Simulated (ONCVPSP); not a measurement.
**Logarithmic derivatives: Ra, ONCV**

Ra, optimised norm-conserving Vanderbilt (ONCV), made with ONCVPSP 4.0.1 (PBE, scalar-relativistic). Core [Xe] 4f14 5d10, reference 6s2 6p6 7s2. Waves: 6s+7s: rc 2.95 bohr, ncon 3, nbas 7, qcut 4.8 1/bohr, 2 projectors; 6p: rc 2.85 bohr, ncon 4, nbas 7, qcut 5.9 1/bohr, 1 projector; d scattering state at 0.43 Ha: rc 2.80 bohr, ncon 4, nbas 8, qcut 3 1/bohr, 2 projectors, debl 2.2 Ha. Local part: polynomial inside 1.90 bohr (lpopt 5, dvloc0 3 Ha). Core correction: Teter function fitted to the true core (icmod 2), fcfact 0.25.

In the d channel the program set the typed energies aside and used 0.050, 2.250 Ha.

The phase is arctan(r·R′/R) of the radial function R(r), unwrapped; energies in Ha, scanned from -3 to 5 Ha. A pole is an energy at which the radial function vanishes at the test radius. The pseudo phase is shifted by a multiple of π to meet the all-electron one at the reference energy, and phase errors are pseudo minus all-electron; the curves can meet again beyond the range given. Levels narrower than the energy grid can be missing from the lists of poles.

**Question.** For each channel, where are the poles, and over which energies does the pseudopotential scatter like the atom?

**Answer.**

```csv
channel,radius (bohr),reference energy (Ha),"poles, all-electron","poles, pseudo",unbroken range about the reference energy with phases within 0.05 rad,phase error 1 Ha above the reference energy (rad)
s,2.99,-0.12,"-1.21, 1.76","-1.21, 1.69, 3.18",below 2.2,-0.002
p,2.90,-0.61,"-0.32, 2.96","-0.33, 2.11, 4.90",below 0.4,-0.049
d,2.85,0.05,"-2.55, 0.91, 4.62","0.90, 4.30",-2.5 to 4.7,-0.001
```

Phases in the p channel:

```csv
E (Ha),all-electron,pseudo
-2.98,1.386,1.386
-2.54,1.362,1.361
-2.10,1.324,1.323
-1.66,1.254,1.254
-1.22,1.059,1.056
-0.78,-0.648,-0.652
-0.34,-1.560,-1.562
0.10,-1.762,-1.776
0.54,-2.041,-2.150
0.98,-3.296,-3.927
1.42,-4.332,-4.505
1.86,-4.545,-4.655
2.30,-4.634,-4.755
2.74,-4.690,-4.911
3.18,-4.734,-6.331
3.62,-4.780,-7.626
4.06,-4.843,-7.759
4.50,-4.971,-7.817
4.94,-5.557,-7.858
```

Run time: the ONCVPSP run behind this took 9.7 s of wall time on one thread (processor not recorded). The command was `oncvpsp.x < Ra.dat > Ra.out`.
